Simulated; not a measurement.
Results of a calculation; reference values are marked as such.
Species: Re II. Configuration: [Kr] 4d10 4f14 5s2 5p5 5d5 6s1 6p1 (not the ground configuration).

Code: a radial shooting solver on a logarithmic mesh with Libxc functionals. Model: scalar-relativistic Kohn-Sham, r2SCAN, spin-polarised, spherical densities, finite nucleus; open shells are filled with parallel spins first (spin-orbit coupling, left out, can overturn this in heavy ions); meta-GGA in the generalised Kohn-Sham scheme; Fermi nuclear charge, rms radius 5.3698 fm.

Energy parts (Ry):
part                       energy
total                 -33378.8070
kinetic                36874.7067
electron-nucleus      -82541.8984
Hartree                12949.7936
exchange-correlation    -661.4089

Orbitals (lengths in bohr, moments of r in powers of bohr; r(max) is where P^2 peaks):
orbital  occ.  eigenvalue (Ry)   <1/r>      <r^2>   r(max)
1s up       1        -5273.251   88.72  0.0004481  0.01124
1s down     1        -5273.237   88.72  0.0004481  0.01124
2s up       1        -917.1414   20.78   0.006875  0.06450
2s down     1        -917.1056   20.78   0.006875  0.06450
2p up       3        -800.3934   18.75   0.005709  0.05303
2p down     3        -800.3591   18.75   0.005709  0.05303
3s up       1        -213.8956   7.707    0.04448   0.1818
3s down     1        -213.8893   7.707    0.04448   0.1818
3p up       3        -179.3099   7.094    0.04534   0.1802
3p down     3        -179.2987   7.094    0.04534   0.1802
3d up       5        -140.0183   6.689    0.03766   0.1470
3d down     5        -139.9928   6.688    0.03766   0.1470
4s up       1        -45.93185   3.270     0.2190   0.4126
4s down     1        -45.89136   3.268     0.2191   0.4128
4p up       3        -34.53625   2.971     0.2494   0.4329
4p down     3        -34.49956   2.969     0.2493   0.4330
4d up       5        -20.16388   2.646     0.2897   0.4433
4d down     5        -20.11901   2.647     0.2888   0.4435
5s up       1         -7.56302   1.288      1.209   0.9395
5s down     1         -7.21582   1.308      1.180   0.9327
5p up       3         -4.69730   1.094      1.628    1.059
5p down     2         -4.28353   1.115      1.577    1.048
4f up       7         -4.24438   2.160     0.4204   0.4181
4f down     7         -4.16356   2.177     0.4061   0.4178
5d up       5         -1.41541  0.7601      3.408    1.370
6s up       1         -1.20607  0.4792      8.017    2.358
5d down     0         -0.92973  0.7624      3.549    1.341
6p up       1         -0.67053  0.3728      13.01    2.957

The highest occupied level is 6p up at -9.123 eV. The configuration is held as typed, so some empty levels lie below it. The spin density at the nucleus is 103.3 e/bohr^3 (1s -1.7, 2s -2.4, 3s 3.2, 4s 8.2, 5s -36.8, 6s 132.9). The density falls to 0.001 e/bohr^3 at r = 4.51 bohr. Spin moment in Bohr magnetons: 8. The electron density at the nucleus is 1.648e+06 e/bohr^3 (large components only). Summed over all electrons, <r^2> = 59.89 bohr^2, which gives a Langevin (diamagnetic) susceptibility term of -47.4 x 10^-6 cm^3/mol.

The calculation behind this took 0.25 s of wall time on one thread of Arm Neoverse V2. The host was shared with other jobs, which can slow a run.
